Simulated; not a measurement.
An input meant for the cluster Li₄O₂ (charge 0, singlet).

```yaml
crystal:
  periodic: [true, true, true]
  atoms:
    - {symbol: Li, position_ang: [2.657079, -0.014472, -1.558093]}
    - {symbol: Li, position_ang: [0.352450, -0.748644, 0.604704]}
    - {symbol: Li, position_ang: [-0.351914, 0.756591, -0.603867]}
    - {symbol: Li, position_ang: [-2.657628, 0.000787, 1.557235]}
    - {symbol: O, position_ang: [1.256908, -0.001091, -0.737433]}
    - {symbol: O, position_ang: [-1.256894, 0.006829, 0.737454]}
basis:
  gaussian: {orbitals: 6-31G}
hamiltonian: {xc: {name: BHLYP}}
scf: {omitted_lower_state_checks: [starts]}
```

```sh
$ dft run in.yaml --threads 4 --pin off --events-out ev --progress --plain --max-ram 3916MiB
```

Question: Predict how the program answers.

Answer: The input was rejected before any iteration. The species is marked periodic without a cell.
```
Error: YAML parse error: error: line 2 column 3: crystal: missing field `lattice` (a structure is typed as `lattice` and `atoms`, a molecule's as `atoms` in Å alone, or read from a run's directory, `checkpoint`)
 --> <input>:2:3
  |
1 | crystal:
2 |   periodic: [true, true, true]
  |   ^ crystal: missing field `lattice` (a structure is typed as `lattice` and `atoms`, a molecule's as `atoms` in Å alone, or read from a run's directory, `checkpoint`)
3 |   atoms:
4 |     - {symbol: Li, position_ang: [2.657079, -0.014472, -1.558093]}
  |
```

Timing: the run behind this (6 atoms in its input) lasted 0.05 s of wall time on 4 threads of Arm Neoverse V1. The host was shared, and the program was a development build.
